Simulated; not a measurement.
Kinetic energies: the exact non-interacting value of the Kohn-Sham orbitals and orbital-free approximations, as 100 (|E| - |E exact|)/|E exact|, negative where the magnitude is too small. Species: Dy62+ [He] 2s2; Cs+ [Xe]; Mo [Kr] 4d5 5s1; U6+ [Rn]. All-electron calculation, non-relativistic Kohn-Sham, exchange-only B88, spin-polarised, spherical densities, point nucleus. Program: a radial shooting solver on a logarithmic mesh with Libxc functionals. Every spin shell is full or empty, so the densities are truly spherical. Functionals are evaluated on that one density, not self-consistently.

functional         Dy62+      Cs+       Mo      U6+
exact (hartree)  5342.08  7553.79  3975.61  25657.2
Thomas-Fermi      -11.31    -5.17    -5.57    -4.40
von Weizsacker    -13.86   -59.72   -55.96   -66.21
TF + vW/5          +5.92    +2.89    +3.23    +2.36
APBEK              -1.64    +0.09    +0.14    +0.06
revAPBEK           -0.90    +0.26    +0.34    +0.18
Thakkar            -1.52    -0.63    -0.50    -0.80
Pearson            -5.61    -0.91    -0.97    -0.79
Ernzerhof          +0.17    -0.43    -0.37    -0.45

Time and hardware: 4 timed runs behind this needed 0.1 to 0.42 s of wall time each, on one thread (processor not recorded).
